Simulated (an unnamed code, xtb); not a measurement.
Species: SbF2 (charge 0, doublet). It need not be the lowest isomer of its formula. SMILES: [F][Sb][F]

Atoms: Sb1, F2, F3. Bonds: Sb1-F2, Sb1-F3.

Optimised bond lengths (Å) and angles (degrees) at several levels: GFN-FF with xtb; GFN1-xTB with xtb; SVWN5/def2-TZVP with the unnamed code.

```
coordinate  GFN-FF  GFN1-xTB  SVWN5/def2-TZVP
----------  ------  --------  ---------------
Sb1-F2       1.877     1.955            1.905
F2-Sb1-F3    124.5      94.1             95.1
```
